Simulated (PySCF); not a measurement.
## B(H2O)Me3, C$_{3}$H$_{11}$BO

Cartesian coordinates in Å; atom numbers follow the order of the lines, from 1:
```xyz
16

B    -0.070    0.010   -0.039
O    -0.091    0.018    1.722
H     0.518    0.735    1.930
H     0.323   -0.826    1.931
C     1.515    0.003   -0.369
H     1.673   -0.028   -1.444
H     2.037   -0.863    0.042
H     2.032    0.896   -0.010
C    -0.843    1.374   -0.405
H    -0.963    1.468   -1.481
H    -0.313    2.266   -0.071
H    -1.841    1.408    0.027
C    -0.846   -1.359   -0.384
H    -1.838   -1.392    0.062
H    -0.310   -2.250   -0.053
H    -0.983   -1.461   -1.458
```

Computed, not measured: PySCF 2.14.0, GIAO PBE/def2-SVP magnetisability, rotational g tensor and spin-rotation constants, non-relativistic, gas phase. Geometry: GFN2-xTB.

Question: Give the nuclear spin-rotation constants along the inertial axes (H = +C I·J) beside the isotropic shieldings.

Answer: Rotational constants 3.9054, 3.8936, 3.8107 GHz. A star marks the isotopologue with that one atom substituted, in its own axes.
| atom | isotope | Caa (kHz) | Cbb (kHz) | Ccc (kHz) | mean (kHz) | σ (ppm) |
| --- | --- | --- | --- | --- | --- | --- |
| B1 | 11B | 0.855 | 0.970 | 0.724 | 0.850 | 90.7 |
| H3 | 1H | -0.492 | 0.037 | -0.487 | -0.314 | 29.6 |
| H4 | 1H | -0.094 | -0.367 | -0.472 | -0.311 | 29.5 |
| H6 | 1H | -0.329 | -0.446 | -0.038 | -0.271 | 31.4 |
| H7 | 1H | -0.009 | -0.422 | -0.410 | -0.281 | 32.0 |
| H8 | 1H | -0.494 | 0.065 | -0.414 | -0.281 | 32.0 |
| H10 | 1H | -0.160 | -0.444 | -0.215 | -0.273 | 31.7 |
| H11 | 1H | -0.423 | 0.073 | -0.475 | -0.275 | 31.9 |
| H12 | 1H | -0.349 | -0.425 | -0.028 | -0.267 | 31.5 |
| H14 | 1H | -0.408 | -0.369 | -0.029 | -0.269 | 31.5 |
| H15 | 1H | -0.033 | -0.342 | -0.460 | -0.278 | 32.0 |
| H16 | 1H | -0.263 | -0.344 | -0.209 | -0.272 | 31.6 |
| O2 | 17O* | -0.382 | -0.374 | -0.438 | -0.398 | 268.0 |
| C5 | 13C* | 0.434 | 0.500 | 0.498 | 0.477 | 180.2 |

For the geometry as given, no vibrational averaging.

Cost: the PySCF run behind this (16 atoms in its input) took 16 s on one thread of Arm Neoverse V1, with a peak memory of 0.41 GiB. The host was shared with other jobs.
